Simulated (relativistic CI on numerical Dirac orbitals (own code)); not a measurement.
Hs44+: sensitivity of the levels to the model

Base calculation: Dirac-Coulomb-Breit CI, separate exchange-only KLI orbitals for each configuration, model QED, unscaled Slater integrals.

Configuration list (outside the closed core [Kr] 4d10): 4f14 5s2 5p2, 4f14 5s 5p3, 4f14 5s2 5p 5d, 4f14 5p4, 4f14 5s2 5d2, 4f14 5s2 5p 5f, 4f14 5s 5p2 5d, 4f14 5s2 5p 5g, 4f14 5s2 5f2, 4f14 5s 5p2 5f, 4f14 5p2 5d2, 4f12 5s2 5p4, 4f14 5s2 5d 5f, 4f14 5s 5p2 5g, 4f14 5p3 5d, 4f14 5s 5p 5d2. Levels of other configurations are missing.

Variants: (1) P86 correlation estimate. Shifts of the energy above 4f14 5s2 5p2 3P_0, in eV, for the lowest level and the first level of each name with at least 55 % of one term (blank where a level changes its place among those of its configuration and J or its character, or is not in the variant):

| Level | Base | Δ(1) |
| --- | --- | --- |
| 4f14 5s2 5p2 3P_0 | 0.000 | 0.000 |
| 4f14 5s2 5p2 3P_1 | 206.178 | 0.000 |
| 4f14 5s2 5p2 1D_2 | 209.628 | +0.001 |
| 4f14 5s2 5p 5d 3F°_2 | 362.613 | +0.244 |
| 4f14 5s2 5p2 3P_2 | 418.639 | +0.002 |
| 4f14 5s2 5p2 1S_0 | 426.471 | +0.003 |
| 4f14 5s 5p3 3D°_3 | 518.903 | +0.188 |
| 4f14 5s 5p3 3P°_0 | 523.317 | +0.189 |
| 4f14 5s 5p3 1D°_2 | 531.360 | +0.190 |
| 4f14 5s2 5p 5d 3P°_0 | 583.063 | +0.244 |
| 4f14 5s2 5p 5d 3P°_1 | 583.392 | +0.244 |
| 4f14 5s2 5p 5f 3G_3 | 596.939 | +0.356 |
| 4f14 5s2 5p 5d 3F°_4 | 609.377 | +0.245 |
| 4f14 5s2 5p 5d 3D°_3 | 625.098 | +0.245 |

At this charge energies of transitions that change n are usually good to better than 1 %, and those within a shell (Δn = 0) to a few per cent.

Ionisation energy from the two ground configurations alone: base 1963.38 eV; P86 correlation estimate 1964.69 eV.

LS names give the leading component of a level, which can be under half, so a name can repeat, a term be missing and a line seem to break the LS rules.

Of two timed runs behind this, the shorter took 0.95 s of wall time and the longer 0.96 s, on one thread (processor not recorded).
